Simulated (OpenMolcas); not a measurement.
Pa3+: moving or changing the point charges

Pa3+ among 6 point charges of -1 e arranged as an octahedron (Oh), 2.56 Å from the ion.
```
   2.5600    0.0000    0.0000  -1.00
   0.0000    2.5600    0.0000  -1.00
  -2.5600    0.0000    0.0000  -1.00
   0.0000   -2.5600    0.0000  -1.00
   0.0000    0.0000    2.5600  -1.00
   0.0000    0.0000   -2.5600  -1.00
```

```json
{
  "Program": "OpenMolcas 26.06",
  "Method": "CASSCF",
  "Basis": "ANO-RCC-VDZP [8s7p5d3f1g]",
  "Scalar Hamiltonian": "DKH2, point nucleus",
  "Active space": "2 electrons in 7 orbitals (5f)",
  "State averaging": "2S+1 = 3 even, 21 roots; 2S+1 = 1 even, 28 roots kept (CI in the orbitals of an earlier block)",
  "Spin-orbit coupling": "state interaction with AMFI integrals over the reference wave functions"
}
```

Runs around this geometry, states (labels of O, the rotations of Oh). Energies in cm-1 above the lowest state or level, χT in cm3 K/mol; under a threefold ground state the first gap can be a small split of the lowest multiplet, not the spin-orbit step.

| R (Å) | Ground state | First state of that spin | First gap with spin-orbit (degeneracies) | Width of lowest J | χT at 300 K |
| --- | --- | --- | --- | --- | --- |
| 2.56 | 3T1 | 3T2 464.8 | 330.1 (1, 3) | 1083 | 1.373 |
| 2.77 | 3T1 | 3T2 308.4 | 222.1 (1, 3) | 743 | 1.512 |
| 2.97 | 3T1 | 3T2 213.8 | 156.0 (1, 3) | 529 | 1.587 |

Taking the width of the lowest J multiplet as R^-n, n = -ln(529 / 1083) / ln(2.97 / 2.56) = 4.8 between the shortest and longest distance.

This is an electrostatic model: the charges have no orbitals. No measured value stands beside these numbers.

Cost: 3 timed runs behind this needed 9.7 to 13 s of wall time each, on one thread of Arm Neoverse V1 (where recorded). Launch command: `OMP_NUM_THREADS=1 MOLCAS_MEM=2252 MOLCAS_PROJECT=a pymolcas a.inp > a.log`. Some hosts were shared with other jobs, which can slow a run.
